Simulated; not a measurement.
The numbers below are computed, except where a source is named.
Fm XCVI, 5 electrons, occupied as [He] 2s2 2p1. Level of theory: scalar-relativistic Kohn-Sham, exchange-only LDA, spin-polarised, spherical densities, point nucleus; open shells are filled with parallel spins first (spin-orbit coupling, left out, can overturn this in heavy ions) (a radial shooting solver on a logarithmic mesh with Libxc functionals).

Unscreened Slater integrals over Kohn-Sham orbitals (hartree). They are taken over the spin-up orbitals. Empty in this configuration: 3s.

\begin{tabular}{lr}
integral & value \\ \hline
F0(2p,2p) & 19.737 \\
F2(2p,2p) & 9.2719 \\
F0(2p,2s) & 18.987 \\
G1(2p,2s) & 11.105 \\
F0(2p,1s) & 27.063 \\
G1(2p,1s) & 5.1228 \\
F0(2p,3s) & 9.9779 \\
G1(2p,3s) & 1.1070 \\
F0(2s,2s) & 18.606 \\
F0(2s,1s) & 26.811 \\
G0(2s,1s) & 3.0557 \\
F0(2s,3s) & 9.9002 \\
G0(2s,3s) & 0.90899 \\
F0(1s,1s) & 81.085 \\
F0(1s,3s) & 11.898 \\
G0(1s,3s) & 0.73519 \\
F0(3s,3s) & 7.6816 \\
\end{tabular}

Derived for the open shells (J is the average intra-shell exchange parameter used in DFT+U). 2p: J = F2/5 = 1.854 hartree.

Time and hardware: the run behind this took 0.08 s of wall time on one thread (processor not recorded).
